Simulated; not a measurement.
Input:

Input:
```yaml
crystal:
  periodic: [false, false, false]
  atoms:
    - {symbol: C, position_ang: [-0.30728314, -0.03259315, -0.03099189]}
    - {symbol: N, position_ang: [0.95658446, -0.44561262, -0.36944735]}
    - {symbol: H, position_ang: [-0.61843429, -0.04019817, 1.10924579]}
    - {symbol: H, position_ang: [-1.05393076, -0.68919235, -0.51607981]}
    - {symbol: H, position_ang: [-0.64551346, 1.05766361, -0.33214776]}
    - {symbol: H, position_ang: [1.63755464, 0.18673148, 0.09690105]}
basis:
  gaussian:
    orbitals: def2-TZVP
hamiltonian:
  xc: b3lyp
  dispersion: d3bj
total_charge: -1
relax: {f_tol: 0.002, max_steps: 150}
```

Problem. Which total energy does the run end on?

Solution. -95.23977 Eh (B3LYP-D3(BJ)/def2-TZVP). The basis has 86 functions.
